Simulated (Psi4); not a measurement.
Input for Psi4:
```
memory 2 GB

molecule {
-1 1
C     0.87874214   -0.57746196    0.01178248
C     2.36128716   -0.21090347    0.01892378
C     0.05260727    0.70987802    0.08469850
H     0.66331677   -1.19415500    0.89661526
H     0.68416168   -1.22068093   -0.87379508
H     2.99566787   -1.10167485    0.03968092
Cl   -1.73162036    0.11908892    0.00897987
H     2.61173789    0.36877995   -0.87023935
H     2.58650261    0.40082008    0.89158272
H     0.14033970    1.19332350   -0.92893097
}

set {
  basis 3-21g
}

energy('dlpno-mp2')
print_variables()
```

Task: Give the number of basis functions at the level DLPNO-MP2/3-21G run with Psi4.

Result: 52

Task: Predict the total energy from DLPNO-MP2/3-21G.

Result: -573.9832 Eh

Task: What is the computed nuclear repulsion energy (DLPNO-MP2/3-21G)?

Result: 147.0528 Eh

Task: Give the MP2 correlation energy at the level DLPNO-MP2/3-21G.

Result: -0.3211 Eh

A gas-phase anion may not be bound at this level; its values then depend on the basis.
